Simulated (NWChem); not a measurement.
```tsv
	SMILES	formula	geometry optimised at
A	F[Si]I	SiIF, singlet	PBE0/def2-SVP
B	[F][PbH]	PbHF, singlet	PBE0-D3(BJ)/def2-TZVP
C	[Cl][HfH3]	HfH3Cl	PBE0/def2-SVP
D	BC	CH5B	B3LYP/6-31G* (spherical d)
```

### Question
Rank by lowest singlet excitation energy, lowest first, as NWChem gives it at PBE/def2-SVPD, full TDDFT; def2 core potentials past Kr.

### Answer
B (2.71 eV), A (3.17 eV), C (4.08 eV), D (5.45 eV)
